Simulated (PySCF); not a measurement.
A PySCF script (with the pyscf-properties extension) for the NMR shieldings of SMILES FCC1=C[C@@H](Br)[C@@H](F)O1, C$_{5}$H$_{5}$BrF$_{2}$O, on a GFN2-xTB geometry:

```python
import basis_set_exchange as bse
import numpy as np
from pyscf import gto, dft
from pyscf.prop import nmr

atoms = """
F     2.893534    0.532796    0.526531
C     2.154143   -0.509574    0.046083
C     0.701260   -0.178770    0.077286
C     0.070399    0.961964    0.336128
C    -1.399935    0.724681    0.241525
Br   -2.295705    1.966685   -0.984848
C    -1.444996   -0.736771   -0.261576
F    -1.829531   -0.808941   -1.570164
O    -0.148294   -1.238032   -0.164859
H     2.485640   -0.706066   -0.981003
H     2.359364   -1.385505    0.672092
H     0.509984    1.913607    0.553109
H    -1.920200    0.845866    1.193259
H    -2.136339   -1.382413    0.294270
"""
names = dict.fromkeys(["F", "C", "Br", "O", "H"], "pcSseg-1")
basis = {el: gto.basis.parse(bse.get_basis(n, elements=[el], fmt="nwchem")) for el, n in names.items()}
mol = gto.M(atom=atoms, basis=basis, charge=0, verbose=0)
mf = dft.RKS(mol, xc="PBE0")
mf.grids.level = 2
mf.grids.alignment = dft.numint.BLKSIZE   # the property module wants whole blocks of grid points
mf.conv_tol = 1e-9
mf.kernel()

calc = nmr.RKS(mf)   # GIAO
C = mf.mo_coeff
Co = C[:, mf.mo_occ > 0]
resp = mf.gen_response(singlet=True, hermi=2)
def vind(x):   # induced exchange potential for any number of trial vectors
    d = np.einsum("pi,xij,qj->xpq", C, 2 * x.reshape(-1, C.shape[1], Co.shape[1]), Co, optimize=True)
    return np.einsum("xpq,pi,qj->xij", resp(d - d.transpose(0, 2, 1)), C, Co, optimize=True).ravel()
mo1, _ = nmr.rhf.solve_mo1(calc, with_cphf=vind)
sigma = calc.kernel(mo1)
for i, s in enumerate(sigma):   # ppm
    print("%2d %-2s %9.2f" % (i, mol.atom_pure_symbol(i), np.trace(s) / 3))
```

Question: What are the results?

Answer: 
```
 0 F     439.60
 1 C     105.14
 2 C      23.00
 3 C      79.64
 4 C     119.30
 5 Br   2171.13
 6 C      73.48
 7 F     295.59
 8 O     157.04
 9 H      26.22
10 H      26.44
11 H      26.27
12 H      26.34
13 H      25.50
```

These numbers come from an equivalent density-fitted implementation of the same equations, which agrees with the script to about 0.01 ppm for H and up to a few tenths of a ppm for heavy atoms, so last digits may differ.

Relativistic effects, spin–orbit coupling among them, are left out; they matter for Br and for the light atoms bonded to it.

Size and cost of the density-fitted run: 202 basis functions, 80 s wall time on 1 thread of an Arm Neoverse N1, shared host; peak memory 0.87 GiB.
